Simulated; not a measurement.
Relaxations of different proposals for one formula. [H8NSi3]+. Multiplicity 1 throughout.

Atoms are numbered as in this geometry, which each start damages in one way:

```xyz
12

Si    -1.6072     0.9449    -0.0755
N     -0.1751     0.0938    -0.0090
Si    -0.1023    -1.7323    -0.1023
Si     1.4436     0.9319     0.1630
H     -2.1278     1.4158    -1.3471
H     -2.3625     1.2531     1.1304
H      0.4212    -2.0011    -1.4312
H     -1.5028    -2.1162     0.0658
H      0.7614    -2.1288     0.9991
H      1.8958     0.5882     1.5040
H      1.0787     2.3382     0.0171
H      2.2771     0.4126    -0.9143
```
Charge +1, spin multiplicity 1.

Method: B3LYP (VWN5)/def2-TZVP, restricted.

|  | start | first stationary point | final structure | point group | ΔE (kcal/mol) |
|---|---|---|---|---|---|
| A | bond N2-Si3 stretched by 0.5 A | minimum | same bonds | C2v | 0.0 |
| B | bond Si4-H10 stretched by 1.4 A | minimum | same bonds | C2v | 0.0 |
| C | positions of Si1 and N2 exchanged | minimum | [NH2+]=[Si]([SiH3])[SiH3] | C2v | 6.2 |
| D | all coordinates scaled by 0.88 | minimum | same bonds | C2v | 0.0 |

ΔE is the electronic energy of the final structure above the lowest one found. Bonds are judged by distance (1.2 times the sum of covalent radii, 1.32 for bridging hydrogen, 1.5 where pieces are held stiffly; atoms across a flat four-ring of two O, N, S or halogen bridges, and doubly bridged s-block atoms, are not joined). An optimiser finds the nearest stationary point, so a lower structure may exist.
